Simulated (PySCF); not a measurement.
Isomers of C9H8, from PySCF 2.14.0, PBE0-D3(BJ)/def2-SVP geometry optimisation, gas phase. One conformer each, no zero-point energy, no frequencies.

Task: Which isomer lies lower at this level?
A. 2-ethynyltoluene, `C#Cc1ccccc1C`: A = 2898, B = 1482, C = 986.6 MHz, dipole 0.51 D
B. `[CH:1]#[C:2]/[CH:3]=[C:4](\[C:5]#[CH:6])[C:7](=[CH2:8])[CH3:9]` with C3–C4–C7–C8 180°: A = 2509, B = 1207, C = 819.4 MHz, dipole 0.58 D

Result: A. That is `C#Cc1ccccc1C` (2-ethynyltoluene), 78.0 kcal/mol below the other.

```csv
SMILES,mapped SMILES,E (Eh),relative (kcal/mol),relative (kJ/mol),dipole (D)
C#Cc1ccccc1C,[CH:1]#[C:2][c:3]1[cH:4][cH:5][cH:6][cH:7][c:8]1[CH3:9],-347.05824,0.0,0.0,0.51
C#C/C=C(\C#C)C(=C)C,[CH:1]#[C:2]/[CH:3]=[C:4](\[C:5]#[CH:6])[C:7](=[CH2:8])[CH3:9],-346.93393,78.0,326.4,0.58
```

As drawn, the lower has an aromatic ring, which the higher lacks; the higher has a C=C bond outside aromatic rings, which the lower lacks.

Run times: of two timed runs behind this (PBE0-D3(BJ)/def2-SVP geometry optimisation; inputs of 17 atoms), the shorter needed 63 s of wall time and the longer 75 s, on one thread of Arm Neoverse V1 (where recorded). Some hosts were shared, so the times are rough.
